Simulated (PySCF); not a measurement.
Geometries of 3 isomers of C4H4F2O, from PBE0-D3(BJ)/def2-SVP geometry optimisation, gas phase in PySCF. One conformer each, no zero-point energy, no frequencies.

Question: Which is lowest in electronic energy at this level?
A.
```xyz
11
angstrom
F      1.132   -0.291    1.726
C      0.136   -0.479    0.811
C      0.613   -0.884   -0.546
C      0.055   -0.057   -1.431
O     -0.733    0.913   -0.890
C     -0.584    0.862    0.502
F      0.182    1.899    0.906
H     -0.571   -1.213    1.239
H      1.257   -1.735   -0.761
H      0.114   -0.041   -2.519
H     -1.579    0.969    0.962
```
B.
```xyz
11
angstrom
C      1.729    0.608    0.616
C      1.334   -0.614    0.254
O      0.059   -1.052    0.104
C     -0.942   -0.243    0.540
C     -1.986    0.021   -0.243
F     -3.026    0.711    0.156
F     -2.118   -0.389   -1.476
H      2.795    0.816    0.707
H      1.026    1.421    0.808
H      2.034   -1.422    0.029
H     -0.900    0.147    1.560
```
C.
```xyz
11
angstrom
C      1.777    0.260   -0.379
O      0.679    1.130   -0.159
C     -0.482    0.529   -0.014
C     -1.769    0.543    0.196
F     -2.875    1.207    0.404
C     -1.187   -0.779    0.022
F     -0.995   -1.610    1.109
H      2.679    0.884   -0.365
H      1.695   -0.241   -1.356
H      1.839   -0.499    0.417
H     -1.343   -1.421   -0.862
```

Answer: A. That is `F[C@@H]1C=CO[C@@H]1F`, 24.6 kcal/mol below the next.

```json
{"SMILES": "F[C@@H]1C=CO[C@@H]1F", "atoms numbered as above": "[F:1][C@@H:2]1[CH:3]=[CH:4][O:5][C@@H:6]1[F:7]", "E (Eh)": "-428.93509", "relative (kcal/mol)": "0.0", "relative (kJ/mol)": "0.0", "dipole (D)": "2.64"}
{"SMILES": "C=COC=C(F)F", "atoms numbered as above": "[CH2:1]=[CH:2][O:3][CH:4]=[C:5]([F:6])[F:7]", "E (Eh)": "-428.89583", "relative (kcal/mol)": "24.6", "relative (kJ/mol)": "103.1", "dipole (D)": "1.36"}
{"SMILES": "COC1=C(F)[C@@H]1F", "atoms numbered as above": "[CH3:1][O:2][C:3]1=[C:4]([F:5])[C@@H:6]1[F:7]", "E (Eh)": "-428.85029", "relative (kcal/mol)": "53.2", "relative (kJ/mol)": "222.6", "dipole (D)": "2.84"}
```

As drawn, the highest has a three-membered ring, which the lowest lacks.

Run times: 3 timed runs behind this (PBE0-D3(BJ)/def2-SVP geometry optimisation; inputs of 11 atoms) took 46 to 85 s of wall time each, on one thread of Arm Neoverse V1 (where recorded). Some hosts were shared, so the times are rough.
